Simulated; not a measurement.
Two structures of CF7Si, doublet, reached by relaxing down either side of one saddle point (PBE0-D4/def2-TZVP). Energies are electronic, without zero-point energy. Program: an electronic-structure code. Basis: def2-TZVPP and def2-QZVPP. Cores are frozen in the correlated methods; orbitals are unrestricted. Extrapolation: Hartree–Fock as exp(−7.88 √X), correlation as X^−2.97. First:

F1  (-1.664, -0.094, -0.861)
Si2  (-0.389, 0.481, -1.557)
F3  (0.718, -0.621, -1.617)
F4  (-0.750, 0.929, -3.009)
F5  (0.139, 1.711, -0.752)
C6  (0.419, -0.518, 1.678)
F7  (0.158, -1.800, 1.766)
F8  (1.694, -0.271, 1.853)
F9  (-0.326, 0.183, 2.499)
(Å)

Second:

F1  (-0.998, -0.147, 1.139)
Si2  (-0.541, 0.630, -2.131)
F3  (0.313, -0.617, -1.662)
F4  (-0.191, 0.912, -3.647)
F5  (-0.076, 1.881, -1.284)
C6  (0.103, -0.563, 1.745)
F7  (0.325, -1.821, 1.430)
F8  (1.120, 0.178, 1.361)
F9  (-0.055, -0.455, 3.049)
(Å)

(1) Which bonds change from the first to the second?

(2) Give the saddle point's structure and its height above each. (Judge from chemistry; the value comes from the calculation.)

T1 diagnostic: at most 0.018. ⟨S²⟩ of the unrestricted Hartree–Fock references: 0.75 to 0.80 (a pure state has 0.75). The unrestricted reference is spin-contaminated, which hurts MP2 most.

Results:

(1) SiF₄ ([F][Si]([F])([F])[F]) + CF₃ ([F][C]([F])[F]) → CF₄ ([F][C]([F])([F])[F]) + SiF₃ ([F][Si]([F])[F]); bonds formed: F1–C6; bonds broken: F1–Si2.

(2) Computed: 301.3 kJ/mol above the first and 155.4 kJ/mol above the second (CCSD(T) at an estimated basis limit (MP2 extrapolated from triple and quadruple zeta, plus CCSD(T) − MP2 in triple zeta)).
```tsv
atom	x (Å)	y (Å)	z (Å)
F1	-0.5983	-0.1377	0.1752
Si2	-0.3738	0.4969	-1.5894
F3	0.7255	-0.5779	-1.9716
F4	-1.1147	0.8528	-2.9525
F5	0.3872	1.8180	-1.1608
C6	0.1305	-0.5487	1.6446
F7	0.1382	-1.8422	1.6856
F8	1.3190	-0.0397	1.6055
F9	-0.6134	-0.0215	2.5634
```

Radical steps of this kind take place in plasma deposition and etching.

Labels in which every atom is bracketed show which atoms are joined, not bond orders.

For scale, one of the runs: CCSD(T)/def2-TZVPP, 290 basis functions, launched by `dft run in.yaml --threads 4 --pin off --events-out ev --progress --plain --max-ram 66560MiB --backend cuda --devices 0, --max-vram 37GiB`. The run took 53 s on 4 CPU threads of an AMD EPYC 7R13 and a share of one NVIDIA H100 (shared host), with 2.1 GiB of host memory at its peak.
